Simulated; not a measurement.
Species: Np0.9+. Configuration: [Kr] 4d10 4f14 5s2 5p(1/2: 2, 3/2: 3.1) 5d10 5f4 6s2 6p6 6d1 7s2 (fractional occupations, a model configuration). Calculated with a radial shooting solver on a logarithmic mesh with Libxc functionals: Dirac Kohn-Sham, PBEsol, spin-unpolarised, spherical densities, finite nucleus; open shells fill j = l - 1/2 first; Fermi nuclear charge, rms radius 5.7436 fm.

Radial electron density D(r) = 4 pi r^2 rho(r):

| r (bohr) | D(r) (e/bohr) |
|---|---|
| 0.000538 | 10.49 |
| 0.0007349 | 16.14 |
| 0.001012 | 24.67 |
| 0.001383 | 36.54 |
| 0.001904 | 53.18 |
| 0.002601 | 73.94 |
| 0.003582 | 98.67 |
| 0.004894 | 122.5 |
| 0.00674 | 140.4 |
| 0.009208 | 144.9 |
| 0.01268 | 136.0 |
| 0.01732 | 127.1 |
| 0.02386 | 138.3 |
| 0.03259 | 168.1 |
| 0.04452 | 179.3 |
| 0.06131 | 154.1 |
| 0.08377 | 151.2 |
| 0.1154 | 175.5 |
| 0.1576 | 138.6 |
| 0.217 | 110.1 |
| 0.2965 | 126.4 |
| 0.4083 | 78.83 |
| 0.5578 | 43.12 |
| 0.7682 | 34.05 |
| 1.049 | 19.56 |
| 1.445 | 11.46 |
| 1.974 | 5.660 |
| 2.697 | 2.211 |
| 3.715 | 0.9550 |
| 5.075 | 0.2690 |
| 6.989 | 0.02680 |
| 9.547 | 0.0007525 |

D(r) has 4 maxima, at r = 0.00864, 0.0414, 0.115, 0.287 bohr, and minima at 0.0177, 0.0731, 0.205 bohr, inside which lie 2.07, 10.89, 30.18 electrons.

Run time: the calculation behind this took 0.3 s (wall time) on one thread (processor not recorded).
